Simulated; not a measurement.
`FCO[SiH2][SeH]` + `C/N=C/O` → `O[SiH2]OCF` + `C/N=C/[SeH]`  (formal exchange of groups at the Si–Se bond)

Computed with an electronic-structure code on PBE0-D4/def2-TZVP structures; ΔE is electronic, products minus reactants. CCSD(T)/CBS is the MP2 limit (def2-TZVPP, def2-QZVPP) plus CCSD(T) − MP2 in def2-TZVPP, frozen cores. Double bonds are as drawn, so ΔE can hold a change between cis and trans. DFT in def2-TZVPP. For Se outer-core shells are correlated without core-valence functions, which leaves a few kJ/mol of doubt a bond. Scalar relativity is left out up to krypton. One conformer a species, not always the lowest.

`FCO[SiH2][SeH]`:

Z-matrix (Å, degrees):
```
C
O 1 1.374
F 1 1.376 2 110.4
H 1 1.096 2 111.5 3 -118.7
H 1 1.092 2 108.4 3 117.8
Si 2 1.654 1 125.6 3 61.8
Se 6 2.273 2 112.6 1 48.6
H 6 1.477 2 104.0 1 169.4
H 6 1.480 2 112.0 1 -68.9
H 7 1.469 6 92.8 2 71.0
```

`C/N=C/O`:

Cartesian coordinates in Å:
```
C 0.928 -0.927 0.148
N -0.187 -0.255 -0.466
C -0.618 0.792 0.073
O -1.649 1.489 -0.421
H 1.754 -0.995 -0.564
H 1.295 -0.431 1.058
H 0.643 -1.951 0.405
H -0.224 1.256 0.982
H -1.942 1.022 -1.216
```

`O[SiH2]OCF`:

Z-matrix (Å, degrees):
```
Si
O 1 1.653
O 1 1.640 2 111.8
H 1 1.475 2 111.6 3 -117.3
H 1 1.480 2 103.2 3 120.7
C 2 1.373 1 125.6 3 56.3
H 3 0.958 1 118.2 2 71.4
F 6 1.376 2 110.5 1 68.0
H 6 1.092 2 108.5 1 -174.3
H 6 1.096 2 111.9 1 -51.0
```

`C/N=C/[SeH]`:

Cartesian coordinates in Å:
```
C 0.322 0.348 -1.439
N 0.537 -0.487 -0.286
C -0.118 -0.241 0.752
Se 0.123 -1.309 2.307
H -0.421 1.142 -1.275
H 1.270 0.807 -1.732
H -0.004 -0.274 -2.277
H -0.850 0.571 0.852
H -0.858 -0.557 3.099
```

```json
{"level": "ωB97X-V", "ΔE (kcal/mol)": "-3.3"}
{"level": "r2SCAN", "ΔE (kcal/mol)": "-3.7"}
```

**Question.** What does CCSD(T)/CBS give? (Best estimate.)

**Answer.** Computed: -5.4 kcal/mol. The listed levels differ from it by 2.1, 1.7 kcal/mol.

Largest T1 diagnostic among the species: 0.013.

In def2-TZVPP, CCSD(T) changes the Hartree–Fock value by −0.9 kcal/mol (the triples alone add +0.1 kcal/mol) and MP2 changes it by −1.7 kcal/mol.

CCSD(T)/CBS has its own doubt, a few kJ/mol and more with outer-core shells, so smaller differences from it don't rank the levels.

Wall-clock times of runs on species here (9 to 10 atoms): PBE0-D4/def2-TZVPP single point (4 runs), 1.2 to 3.9 s each on 2 to 4 threads; wB97X-V/def2-TZVPP single point (4 runs), 3.2 to 9.5 s each on 2 to 4 threads; MP2/def2-QZVPP single point (4 runs), 10 to 27 s each on 2 to 4 threads; PBE0-D4/def2-TZVP relaxation (4 runs), 11 s to 2.8 min each on 2 to 4 threads; PBE0-D4/def2-TZVP vibrational analysis, 50 s on 2 threads; CCSD(T)/def2-TZVPP single point (4 runs), 21 s to 3.5 min each on 2 to 4 threads. They ran on various Arm Neoverse and Intel Xeon processors. The hosts were shared, so the times are rough. The program was a development build.
